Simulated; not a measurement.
The numbers below are computed, except where a source is named.
All-electron atom: the neptunium ion Np3+ in [Hg] 5f4 6p5.5 6f0.5 (fractional occupations, a model configuration). Level of theory: Dirac Kohn-Sham, LDA (Slater exchange, Perdew-Wang correlation), spin-unpolarised, spherical densities, finite nucleus; open shells are shared between the two j in proportion to 2j + 1; Fermi nuclear charge, rms radius 5.7436 fm (a radial shooting solver on a logarithmic mesh with Libxc functionals).

Normalised radial functions P(r) = r R(r) (large component), r in bohr:

r	5f7/2	6d3/2	6f5/2
0.001696	0.0000	0.0001	0.0000
0.001991	0.0000	0.0001	0.0000
0.002336	0.0000	0.0002	0.0000
0.002764	0.0000	0.0002	0.0000
0.003243	0.0000	0.0003	0.0000
0.003806	0.0000	0.0005	0.0000
0.004502	0.0000	0.0007	0.0000
0.005283	0.0000	0.0011	0.0000
0.0062	0.0000	0.0015	0.0000
0.007334	0.0000	0.0023	0.0000
0.008607	0.0001	0.0033	0.0000
0.01018	0.0001	0.0049	0.0000
0.01195	0.0002	0.0072	0.0001
0.01402	0.0004	0.0103	0.0001
0.01659	0.0007	0.0151	0.0002
0.01946	0.0013	0.0214	0.0004
0.02284	0.0022	0.0300	0.0007
0.02702	0.0039	0.0420	0.0012
0.03171	0.0067	0.0568	0.0020
0.03721	0.0112	0.0751	0.0033
0.04402	0.0189	0.0976	0.0055
0.05165	0.0305	0.1206	0.0088
0.0611	0.0491	0.1436	0.0140
0.0717	0.0751	0.1596	0.0211
0.08415	0.1115	0.1639	0.0311
0.09954	0.1624	0.1484	0.0449
0.1168	0.2230	0.1092	0.0611
0.1371	0.2920	0.0446	0.0793
0.1622	0.3656	-0.0442	0.0984
0.1903	0.4238	-0.1332	0.1129
0.2251	0.4542	-0.2060	0.1194
0.2642	0.4358	-0.2293	0.1125
0.31	0.3575	-0.1895	0.0893
0.3667	0.2058	-0.0784	0.0465
0.4303	0.0032	0.0721	-0.0091
0.505	-0.2348	0.2254	-0.0728
0.5974	-0.4884	0.3361	-0.1380
0.701	-0.6969	0.3514	-0.1877
0.8227	-0.8435	0.2615	-0.2159
0.9732	-0.9141	0.0689	-0.2162
1.142	-0.9028	-0.1680	-0.1869
1.351	-0.8237	-0.4177	-0.1268
1.585	-0.7054	-0.6081	-0.0455
1.86	-0.5665	-0.7194	0.0545
2.201	-0.4185	-0.7367	0.1724
2.583	-0.2901	-0.6657	0.2870
3.031	-0.1842	-0.5354	0.3909
3.585	-0.1024	-0.3743	0.4729
4.207	-0.0519	-0.2333	0.5102
4.937	-0.0228	-0.1256	0.4951
5.84	-0.0080	-0.0544	0.4205
6.854	-0.0024	-0.0198	0.3098
8.108	-0.0005	-0.0052	0.1868
9.514	-0.0001	-0.0011	0.0939
11.17	0.0000	-0.0002	0.0375
13.21	0.0000	0.0000	0.0108
15.5	0.0000	0.0000	0.0024

5f7/2: eigenvalue -29.906 eV, 1 radial node at r = 0.431 bohr, <r> = 1.34 bohr, 90 % of the charge inside 2.14 bohr. 6d3/2 (empty): eigenvalue -25.484 eV, 3 radial nodes at r = 0.150, 0.400, 1.02 bohr, <r> = 2.40 bohr, 90 % of the charge inside 3.51 bohr. 6f5/2: eigenvalue -10.573 eV, 2 radial nodes at r = 0.420, 1.71 bohr, <r> = 4.83 bohr, 90 % of the charge inside 6.99 bohr.

Timing: the calculation behind this took 0.26 s on one thread (processor not recorded).
